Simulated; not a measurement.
Values are calculated unless marked as measured or tabulated.
Correlation energies from several functionals, in hartree. Species: Rn3+ [Hg] 6p3; Cs4+ [Kr] 4d10 5s2 5p3. Code: a radial shooting solver on a logarithmic mesh with Libxc functionals. Model: non-relativistic Kohn-Sham, PBE, spin-polarised, spherical densities, point nucleus. Every spin shell is full or empty, so the densities are truly spherical. Functionals are evaluated on that one density, not self-consistently.

functional	Rn3+	Cs4+
PW92	-8.8252	-5.0575
VWN5	-8.8611	-5.0799
PZ	-8.8319	-5.0545
Chachiyo	-8.7311	-4.9929
PBE	-5.1961	-2.8091
LYP	-4.5516	-2.6444
P86	-5.8388	-3.1892
PW91	-5.5779	-3.0426
AM05	-8.3304	-4.7222
OP (B88)	-4.4639	-2.5666
TPSS	-5.1917	-2.8096
revTPSS	-5.2326	-2.8399
SCAN	-5.2229	-2.8063
r2SCAN	-5.2417	-2.8241
B95	-6.4842	-3.4713

Of two timed runs behind this, the shorter took 0.19 s of wall time and the longer 0.26 s, on one thread (processor not recorded).
